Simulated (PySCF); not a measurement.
H$_{4}$CdSi (SMILES [SiH3][CdH]), singlet, geometry from GFN2-xTB (such geometries of metal compounds can be far from the true shape) (core potentials on Cd), atoms displaced at random by about 0.03 Å a coordinate.

PySCF was given this input:
```python
from pyscf import gto, scf, dft

mol = gto.M(
    atom='''
Cd   -0.589579   -0.361529   -0.028241
H    -2.260556   -0.373765   -0.585552
Si    1.554283    0.979584    0.173844
H     2.343399    0.912221    1.502118
H     1.261939    2.411465    0.090217
H     2.645027    0.788678   -0.810059
''',
    basis='def2-svp',
    ecp={'Cd': 'def2-svp'},
    charge=0,
    spin=0,
    verbose=3,
)

mf = dft.RKS(mol)
mf.xc = 'tpss'
mf.kernel()
g = mf.nuc_grad_method()
grad = g.kernel()
```

### Question
What total energy does TPSS/def2-SVP, gradient (PySCF) give?

### Answer
-459.4533 Eh

### Question
Give the HOMO energy at the level TPSS/def2-SVP, gradient.

### Answer
-6.25 eV

### Question
Estimate the Mulliken (on the basis functions themselves) charges in atom order that TPSS/def2-SVP, gradient returns for this input.

### Answer
Cd1 0.38, H2 -0.18, Si3 -0.01, H4 -0.07, H5 -0.06, H6 -0.06

### Question
Give the HOMO-LUMO gap at the level TPSS/def2-SVP, gradient.

### Answer
3.98 eV

### Question
What is the computed nuclear repulsion energy (TPSS/def2-SVP, gradient)?

### Answer
91.2364 Eh

### Question
Roughly what does it cost on one core?

### Answer
about 19 core-seconds (a rough figure).
